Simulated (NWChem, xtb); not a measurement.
**CH5ClGeO2 (SMILES [CH3][Ge]([OH])([OH])[Cl]): the dipole moment, rung by rung**

CH5ClGeO2: 10 atoms, total charge 0, spin state singlet. SMILES: `[CH3][Ge]([OH])([OH])[Cl]`. Geometry: relaxed at PBE0-D4/def2-TZVP. This is one conformer, not always the lowest.

```xyz
10

C    -1.1943   -0.8294   -0.4506
Ge    0.2428    0.2739    0.1841
O     0.8941   -0.4603    1.6432
O     1.5621    0.4756   -0.9741
Cl   -0.4326    2.2826    0.6233
H    -1.9230   -0.9684    0.3474
H    -0.7918   -1.7979   -0.7482
H    -1.6741   -0.3545   -1.3053
H     1.7248   -0.0654    1.9203
H     1.6750    1.3924   -1.2370
```

Quantity: the dipole moment, in D. The values are calculated.

```json
{"level": "GFN2-xTB", "kind": "semi-empirical", "program": "xtb", "value (D)": "1.03"}
{"level": "GFN0-xTB", "kind": "semi-empirical", "program": "xtb", "value (D)": "0.89"}
{"level": "GFN1-xTB", "kind": "semi-empirical", "program": "xtb", "value (D)": "1.35"}
{"level": "HF/STO-3G", "kind": "Hartree–Fock", "program": "NWChem", "value (D)": "1.55", "CPU time": "7.7 s"}
{"level": "HF/3-21G", "kind": "Hartree–Fock", "program": "NWChem", "value (D)": "1.32", "CPU time": "9.1 s"}
{"level": "BLYP/6-311G**", "kind": "GGA", "program": "NWChem", "value (D)": "0.98", "CPU time": "45 s"}
{"level": "B3LYP/6-31G* (spherical functions)", "kind": "global hybrid", "program": "NWChem", "value (D)": "0.96", "CPU time": "55 s"}
{"level": "B3LYP/6-31G* (Cartesian functions)", "kind": "global hybrid", "program": "NWChem", "value (D)": "0.95", "CPU time": "58 s"}
```

All-electron rows without a relativistic Hamiltonian named are non-relativistic. The values span 0.89 to 1.55 D. Magnitudes only. Sets without polarisation functions give poor dipoles. Times are those of the runs behind each value, whatever else they computed, on shared processors of several kinds: orders of magnitude only.

Hardware for the timed runs behind this: one thread of AMD EPYC 9R45 (Zen 5) or Intel Xeon Platinum 8488C (Sapphire Rapids). The hosts were shared with other jobs.
